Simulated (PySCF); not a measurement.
Isomers of C7H12O, one GFN2-xTB conformer each. Single-point energies are computed at PBE0/pcSseg-1 (PySCF, gas phase, no added dispersion term), electronic only.

```json
{"SMILES": "C=CC(=C)OC(C)C", "GFN2-xTB relative energy (kcal/mol)": "29.1"}
{"SMILES": "C[C@@H]1C[C@]12CCOC2", "GFN2-xTB relative energy (kcal/mol)": "4.7"}
{"SMILES": "C=CC/C=C\\OCC", "GFN2-xTB relative energy (kcal/mol)": "36.2"}
{"SMILES": "C1C[C@@H](C2CC2)CO1", "GFN2-xTB relative energy (kcal/mol)": "7.2"}
{"SMILES": "COC1=CCCCC1", "GFN2-xTB relative energy (kcal/mol)": "0.0"}
{"SMILES": "C=CC(=O)C(C)(C)C", "GFN2-xTB relative energy (kcal/mol)": "20.1"}
{"SMILES": "C1CC(C2COC2)C1", "GFN2-xTB relative energy (kcal/mol)": "18.4"}
{"SMILES": "C=C1[C@@H](CO)C[C@@H]1C", "GFN2-xTB relative energy (kcal/mol)": "22.8"}
{"SMILES": "CO[C@H]1C[C@@H]2C[C@@H]2C1", "GFN2-xTB relative energy (kcal/mol)": "6.3"}
{"SMILES": "C=CC(C)(C=C)OC", "GFN2-xTB relative energy (kcal/mol)": "43.6"}
```

Conformers: `[CH2:1]=[CH:2][C:3](=[CH2:4])[O:5][CH:6]([CH3:7])[CH3:8]` with C1–C2–C3–C4 178°, C2–C3–O5–C6 180°, C3–O5–C6–C7 159°; `[CH3:1][C@@H:2]1[CH2:3][C@:4]12[CH2:5][CH2:6][O:7][CH2:8]2` with C1–C2–C3–C4 -111°, C2–C3–C4–C5 112°, C3–C4–C5–C6 129°, C4–C5–C6–O7 32°; `[CH2:1]=[CH:2][CH2:3]/[CH:4]=[CH:5]\[O:6][CH2:7][CH3:8]` with C1–C2–C3–C4 116°, C2–C3–C4–C5 111°, C4–C5–O6–C7 -176°, C5–O6–C7–C8 -173°; `[CH2:1]1[CH2:2][C@@H:3]([CH:4]2[CH2:5][CH2:6]2)[CH2:7][O:8]1` with C2–C3–C4–C5 -85°, O8–C1–C2–C3 13°, C1–C2–C3–C4 -107°, C3–C4–C5–C6 -109°, C2–C3–C7–O8 -31°; `[CH3:1][O:2][C:3]1=[CH:4][CH2:5][CH2:6][CH2:7][CH2:8]1` with C1–O2–C3–C4 -2°, C3–C4–C5–C6 -16°, C4–C5–C6–C7 47°, C5–C6–C7–C8 -65°, C6–C7–C8–C3 48°; `[CH2:1]=[CH:2][C:3](=[O:4])[C:5]([CH3:6])([CH3:7])[CH3:8]` with C1–C2–C3–O4 0°; `[CH2:1]1[CH2:2][CH:3]([CH:4]2[CH2:5][O:6][CH2:7]2)[CH2:8]1` with C2–C3–C4–C5 -177°, C8–C1–C2–C3 10°, C1–C2–C3–C4 -129°, C3–C4–C5–O6 118°, C4–C5–O6–C7 -1°; `[CH2:1]=[C:2]1[C@@H:3]([CH2:4][OH:5])[CH2:6][C@@H:7]1[CH3:8]` with C2–C3–C4–O5 -70°, C3–C4–O5–H 57°; `[CH3:1][O:2][C@H:3]1[CH2:4][C@@H:5]2[CH2:6][C@@H:7]2[CH2:8]1` with C1–O2–C3–C4 169°, O2–C3–C4–C5 146°, C3–C4–C5–C6 50°, C4–C5–C6–C7 -97°, C5–C6–C7–C8 97°; `[CH2:1]=[CH:2][C:3]([CH3:4])([CH:5]=[CH2:6])[O:7][CH3:8]` with C1–C2–C3–C4 80°, C2–C3–C5–C6 106°, C2–C3–O7–C8 180°.

Task: What does PBE0/pcSseg-1 give for the same structures?

Result: 
| SMILES | PBE0/pcSseg-1 E (Eh) | PBE0/pcSseg-1 (kcal/mol) | GFN2-xTB (kcal/mol) | point group |
| --- | --- | --- | --- | --- |
| COC1=CCCCC1 | -348.71824 | 0.0 | 0.0 | C1 |
| C=CC(=O)C(C)(C)C | -348.71540 | 1.8 | 20.1 | Cs |
| C[C@@H]1C[C@]12CCOC2 | -348.69901 | 12.1 | 4.7 | C1 |
| CO[C@H]1C[C@@H]2C[C@@H]2C1 | -348.69681 | 13.4 | 6.3 | C1 |
| C1C[C@@H](C2CC2)CO1 | -348.69638 | 13.7 | 7.2 | C1 |
| C=CC(=C)OC(C)C | -348.68969 | 17.9 | 29.1 | C1 |
| C=C1[C@@H](CO)C[C@@H]1C | -348.68448 | 21.2 | 22.8 | C1 |
| C=CC/C=C\OCC | -348.67633 | 26.3 | 36.2 | C1 |
| C1CC(C2COC2)C1 | -348.66791 | 31.6 | 18.4 | Cs |
| C=CC(C)(C=C)OC | -348.66219 | 35.2 | 43.6 | C1 |

Both levels put the same isomer lowest; measured from each level's own lowest isomer, the values differ by up to 18.3 kcal/mol (C=CC(=O)C(C)(C)C: 20.1 against 1.8). Neighbours under 2.5 kcal/mol apart (COC1=CCCCC1 and C=CC(=O)C(C)(C)C; C[C@@H]1C[C@]12CCOC2 and CO[C@H]1C[C@@H]2C[C@@H]2C1; CO[C@H]1C[C@@H]2C[C@@H]2C1 and C1C[C@@H](C2CC2)CO1) can change places with a better method, another conformer or zero-point energy.

Task: Which frontier levels, dipoles and rotational constants go with these structures?

Result: 
| SMILES | HOMO (eV, PBE0/pcSseg-1) | LUMO (eV) | dipole (D) | A, B, C (MHz) |
| --- | --- | --- | --- | --- |
| COC1=CCCCC1 | -6.17 | 1.14 | 0.74 | 4206, 1440, 1131 |
| C=CC(=O)C(C)(C)C | -7.17 | -1.60 | 2.64 | 3152, 1515, 1321 |
| C[C@@H]1C[C@]12CCOC2 | -7.15 | 1.52 | 1.65 | 4027, 1498, 1352 |
| CO[C@H]1C[C@@H]2C[C@@H]2C1 | -7.20 | 1.57 | 1.08 | 4984, 1382, 1225 |
| C1C[C@@H](C2CC2)CO1 | -7.11 | 1.44 | 1.57 | 4569, 1374, 1200 |
| C=CC(=C)OC(C)C | -6.40 | -0.51 | 1.11 | 3253, 1346, 1088 |
| C=C1[C@@H](CO)C[C@@H]1C | -7.26 | 0.03 | 1.97 | 3767, 1429, 1118 |
| C=CC/C=C\OCC | -6.29 | 0.35 | 2.01 | 5570, 758.8, 705.6 |
| C1CC(C2COC2)C1 | -7.02 | 1.33 | 2.15 | 5394, 1219, 1066 |
| C=CC(C)(C=C)OC | -7.27 | 0.11 | 1.27 | 2554, 1782, 1399 |

Task: As an exercise, what shares would exp(−E/RT) give at 500 K from these electronic energies alone (no entropy, no degeneracies)?

Result: RT = 0.994 kcal/mol: COC1=CCCCC1 85.8 %, C=CC(=O)C(C)(C)C 14.2 %, C[C@@H]1C[C@]12CCOC2 under 0.1 %, CO[C@H]1C[C@@H]2C[C@@H]2C1 under 0.1 %, C1C[C@@H](C2CC2)CO1 under 0.1 %, C=CC(=C)OC(C)C under 0.1 %, C=C1[C@@H](CO)C[C@@H]1C under 0.1 %, C=CC/C=C\OCC under 0.1 %, C1CC(C2COC2)C1 under 0.1 %, C=CC(C)(C=C)OC under 0.1 %.

Run times: 10 timed runs behind this (PBE0/pcSseg-1 NMR shielding; inputs of 20 atoms) took 24 s to 2.6 min of wall time each (median 30 s), on one thread of various AMD EPYC, Arm Neoverse and Intel Xeon processors (where recorded). Some hosts were shared, so the times are rough.
